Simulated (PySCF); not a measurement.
Ligand exchange on a metal centre used in film growth or etching (W NH2-CH3). Isolated molecules, 0 K electronic values unless said otherwise. One relaxed conformer stands for each flexible species; it need not be the lowest.

Method: TPSSh-D3(BJ)/def2-TZVP // r2SCAN-D4/def2-SVP in PySCF. All candidates: neutral, multiplicity 1. 

```
Item             Result
-------------  --------
LUMO           -2.49 eV
HOMO           -6.36 eV
HOMO–LUMO gap   3.87 eV
```

Q: Identify which member has these values.
A. [W(NH2)4(CH3)2]
B. [W(CH3)6]
C. [W(NH2)3(CH3)3]
D. [W(NH2)2(CH3)4]

A: B, [W(CH3)6]. The others give [W(NH2)2(CH3)4]: -2.12 eV, -6.13 eV, 4.02 eV; [W(NH2)4(CH3)2]: -1.88 eV, -5.65 eV, 3.77 eV; [W(NH2)3(CH3)3]: -2.37 eV, -6.07 eV, 3.70 eV
